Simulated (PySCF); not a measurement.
Compound: Mo(C5H4Me)2Cl2, C₁₂H₁₄Cl₂Mo (singlet state).
Cartesian coordinates in Å at the PBE0-D3(BJ)/def2-SVP level; atoms count from 1:
```xyz
29
C12H14Cl2Mo angstrom
Mo    -0.070   -0.235   -0.036
C      0.418    0.231    2.308
C      1.653    0.765    2.937
C     -0.677    0.990    1.815
C     -1.702    0.064    1.425
C     -1.206   -1.269    1.581
C      0.111   -1.136    2.119
H      2.511    0.112    2.736
H      1.495    0.820    4.028
H      1.892    1.767    2.560
H     -0.746    2.077    1.824
H     -2.714    0.327    1.127
H     -1.740   -2.201    1.417
H      0.797   -1.958    2.308
C      0.169    0.065   -2.308
C      1.454   -0.083   -3.043
C     -0.809   -0.967   -2.156
C     -1.920   -0.447   -1.480
C     -1.655    0.936   -1.215
C     -0.380    1.261   -1.728
H      2.145    0.730   -2.792
H      1.265   -0.079   -4.129
H      1.933   -1.034   -2.767
H     -0.667   -2.006   -2.443
H     -2.807   -1.006   -1.188
H     -2.326    1.633   -0.717
H      0.108    2.233   -1.696
Cl     2.182    0.684   -0.061
Cl     1.167   -2.315   -0.396
```

NICS = −σ at a ghost point: NICS(0) at the centroid of the ring atoms, NICS(1) 1 Å to either side along the normal of their mean plane, zz for the tensor component along that normal. Level: GIAO B3LYP/pcSseg-1 (def2-TZVP on Mo) (PySCF, non-relativistic apart from core potentials, gas phase) on the PBE0-D3(BJ)/def2-SVP geometry, one conformer. Atoms past krypton carry core potentials. Spin–orbit coupling is left out although an atom past zinc is present.

Ring bond lengths (Å): C2–C4 1.421, C4–C5 1.436, C5–C6 1.430, C6–C7 1.428, C7–C2 1.414; C15–C17 1.430, C17–C18 1.400, C18–C19 1.433, C19–C20 1.413, C20–C15 1.438.

**Question.** Give the NICS values of each ring in ppm.

**Answer.** 
```json
{"ring": "C2–C4–C5–C6–C7", "type": "5-membered carbocycle", "NICS(0)": "-18.6", "NICS(1), two faces": "-15.2 / -9.1", "NICS(1)zz, two faces": "70.9 / -18.3", "rms pucker (Å)": "0.02", "centre to ring atoms, mean (Å)": "1.21"}
{"ring": "C15–C17–C18–C19–C20", "type": "5-membered carbocycle", "NICS(0)": "-19.8", "NICS(1), two faces": "-9.8 / -20.4", "NICS(1)zz, two faces": "-20.3 / 62.5", "rms pucker (Å)": "0.01", "centre to ring atoms, mean (Å)": "1.21"}
```

**Question.** What do they say, and how far can they be read as aromaticity?

**Answer.** 
- C2–C4–C5–C6–C7: mean NICS(1)zz 26.3 ppm, deshielded. C2, C4, C5, C6, C7 have four or more neighbours, and the NICS criterion for π rings isn't applied. The two faces differ by 89.2 ppm, so no symmetry operation interchanges them. NICS(0) lies 6 ppm below the mean NICS(1).
- C15–C17–C18–C19–C20: mean NICS(1)zz 21.1 ppm, deshielded. C15, C17, C18, C19, C20 have four or more neighbours, and the NICS criterion for π rings isn't applied. The two faces differ by 82.8 ppm, so no symmetry operation interchanges them.

**Question.** How do the values depend on the level or the medium?

**Answer.** 
```json
{"level": "B3LYP/pcSseg-1 (def2-TZVP on Mo), gas", "NICS(0), C2–C4–C5–C6–C7": "-18.6", "mean NICS(1)zz, C2–C4–C5–C6–C7": "26.3", "NICS(0), C15–C17–C18–C19–C20": "-19.8", "mean NICS(1)zz, C15–C17–C18–C19–C20": "21.1"}
{"level": "PBE0/pcSseg-1 (def2-TZVP on Mo), gas", "NICS(0), C2–C4–C5–C6–C7": "-18.8", "mean NICS(1)zz, C2–C4–C5–C6–C7": "26.3", "NICS(0), C15–C17–C18–C19–C20": "-20.0", "mean NICS(1)zz, C15–C17–C18–C19–C20": "21.0"}
```

The geometry is the same throughout.

Wall time of the runs with 29 atoms in the input: B3LYP/pcSseg-1 Mo:def2-TZVP NMR shielding, 70 s; PBE0/pcSseg-1 Mo:def2-TZVP NMR shielding, 97 s. They ran on 2 threads of AMD EPYC 9R45. Each time covers all that its run computed. The machines were shared, so the times are rough.
